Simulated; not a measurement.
```yaml
crystal:
  periodic: [false, false, false]
  atoms:
    - {symbol: Ge, position_ang: [0.199057, 0.970261, 0.798264]}
    - {symbol: C, position_ang: [0.204620, 0.598540, 2.698025]}
    - {symbol: C, position_ang: [1.276463, 0.833651, 3.480260]}
    - {symbol: H, position_ang: [-0.727096, 0.214079, 3.152694]}
    - {symbol: H, position_ang: [2.224169, 1.233288, 3.080974]}
    - {symbol: H, position_ang: [1.247249, 0.641316, 4.566365]}
    - {symbol: C, position_ang: [1.948342, 1.190069, -0.022448]}
    - {symbol: C, position_ang: [3.000497, 0.411457, 0.302402]}
    - {symbol: H, position_ang: [2.066340, 2.011833, -0.750741]}
    - {symbol: H, position_ang: [2.925842, -0.421029, 1.023124]}
    - {symbol: H, position_ang: [3.998087, 0.583972, -0.137817]}
    - {symbol: C, position_ang: [-1.146688, 2.251568, 0.221985]}
    - {symbol: C, position_ang: [-2.022009, 2.782172, 1.097806]}
    - {symbol: H, position_ang: [-1.142772, 2.574242, -0.833518]}
    - {symbol: H, position_ang: [-2.059006, 2.484644, 2.159905]}
    - {symbol: H, position_ang: [-2.736994, 3.564594, 0.788211]}
    - {symbol: N, position_ang: [-0.462940, -0.739969, 0.097845]}
    - {symbol: C, position_ang: [-0.577583, -1.271273, -1.242384]}
    - {symbol: C, position_ang: [0.478392, -2.420355, -1.351199]}
    - {symbol: C, position_ang: [-2.001116, -1.876586, -1.389585]}
    - {symbol: C, position_ang: [-0.317521, -0.197927, -2.301198]}
    - {symbol: H, position_ang: [-0.749682, -1.429831, 0.813985]}
    - {symbol: H, position_ang: [0.373674, -2.882922, -2.352906]}
    - {symbol: H, position_ang: [1.502233, -2.014854, -1.242845]}
    - {symbol: H, position_ang: [0.311882, -3.205062, -0.587108]}
    - {symbol: H, position_ang: [-2.189634, -2.668137, -0.636656]}
    - {symbol: H, position_ang: [-2.090230, -2.332875, -2.394870]}
    - {symbol: H, position_ang: [-2.772351, -1.089161, -1.286822]}
    - {symbol: H, position_ang: [0.697619, 0.234409, -2.201921]}
    - {symbol: H, position_ang: [-1.067157, 0.614732, -2.239354]}
    - {symbol: H, position_ang: [-0.391669, -0.644844, -3.310470]}
basis:
  gaussian: {orbitals: def2-TZVP, initial_orbitals: start.molden}
total_charge: 1
magnetization: {spin_polarized: true, initial_magnetization: 1}
hamiltonian: {xc: pbe0, dispersion: d4}
scf: {omitted_lower_state_checks: [starts]}
output: {orbitals: {seedname: orbitals}}
```

The file start.molden holds the orbitals of an earlier run on this structure, at another level or in another basis.

```sh
$ dft run in.yaml --threads 4 --pin off --events-out ev --progress --plain --max-ram 6963MiB
```

(1) Does this run fit into the memory that it is given?

## Answers

(1) No. It has 503 basis functions, and the program plans for 8 GiB where 7 GiB are given.

Time and hardware: the PBE0-D4/def2-TZVP single point behind this (31 atoms in its input) lasted 10 s of wall time on 4 threads of Intel Xeon at 2.6 GHz. The host was shared, and the program was a development build.
